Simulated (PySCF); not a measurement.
Species: TaCpMe4, C₉H₁₇Ta (singlet state).
Bonds: Ta1–C2, Ta1–C3, Ta1–C4, Ta1–C5, Ta1–C6, Ta1–C12, Ta1–C16, Ta1–C20, Ta1–C24, C2–C3, C2–C6, C3–C4, C4–C5, C5–C6. Hydrogens: H7 on C2; H8 on C3; H9 on C4; H10 on C5; H11 on C6; H13, H14, H15 on C12; H17, H18, H19 on C16; H21, H22, H23 on C20; H25, H26, H27 on C24.

The calculation used PySCF 2.14.0, PBE0-D3(BJ)/def2-SVP geometry optimisation, gas phase, def2 core potentials past Kr.

Question: How far are the bound atoms from Ta1?

Answer: 9 atoms: C24 2.199 Å, C12 2.200 Å, C16 2.202 Å, C20 2.203 Å, C4 2.443 Å, C5 2.449 Å, C3 2.477 Å, C6 2.487 Å, C2 2.504 Å. The nearest atom not counted as bound is H18, at 2.76 Å (others tie with it).

Question: List the angles at Ta1, the widest 15.

Answer: 
```json
{"angle": "C4–Ta1–C20", "degrees": "141.0", "distance of the outer atoms (Å)": "4.38"}
{"angle": "C3–Ta1–C24", "degrees": "140.9", "distance of the outer atoms (Å)": "4.41"}
{"angle": "C5–Ta1–C16", "degrees": "140.6", "distance of the outer atoms (Å)": "4.38"}
{"angle": "C6–Ta1–C12", "degrees": "138.6", "distance of the outer atoms (Å)": "4.39"}
{"angle": "C2–Ta1–C12", "degrees": "133.9", "distance of the outer atoms (Å)": "4.33"}
{"angle": "C12–Ta1–C20", "degrees": "133.5", "distance of the outer atoms (Å)": "4.04"}
{"angle": "C16–Ta1–C24", "degrees": "133.1", "distance of the outer atoms (Å)": "4.04"}
{"angle": "C2–Ta1–C24", "degrees": "130.7", "distance of the outer atoms (Å)": "4.28"}
{"angle": "C6–Ta1–C16", "degrees": "123.4", "distance of the outer atoms (Å)": "4.13"}
{"angle": "C3–Ta1–C20", "degrees": "119.5", "distance of the outer atoms (Å)": "4.05"}
{"angle": "C5–Ta1–C20", "degrees": "115.2", "distance of the outer atoms (Å)": "3.93"}
{"angle": "C4–Ta1–C16", "degrees": "112.0", "distance of the outer atoms (Å)": "3.85"}
{"angle": "C4–Ta1–C24", "degrees": "109.4", "distance of the outer atoms (Å)": "3.79"}
{"angle": "C5–Ta1–C12", "degrees": "106.1", "distance of the outer atoms (Å)": "3.72"}
{"angle": "C3–Ta1–C12", "degrees": "100.9", "distance of the outer atoms (Å)": "3.61"}
```

Question: Describe the arrangement about Ta1 in numbers.

Answer: Angles from 32.9° to 141.0°. Some of the bound atoms are bonded to each other. The Ta–C distances aren't all alike: 2.199 to 2.504 Å.

Question: What are the other bond lengths?

Answer: C2–C3 and 4 like bonds 1.417 Å. (A selection.)

Question: Give some angles away from the centre.

Answer: Ta1–C2–C3 72.5°, Ta1–C2–C6 72.9°, C3–C2–C6 108.1°, Ta1–C3–C2 74.5°.

Point group: near Cs, missed by 0.22 Å at most; the miss may be what the optimiser left on a soft mode. Charge 0, singlet. No frequency check.

Cost: the PBE0-D3(BJ)/def2-SVP geometry optimisation behind this (27 atoms in its input) needed 6.4 min of wall time on 2 threads of Intel Xeon 6975P-C, with a peak memory of 1.5 GiB. The host was shared, so the time is rough.
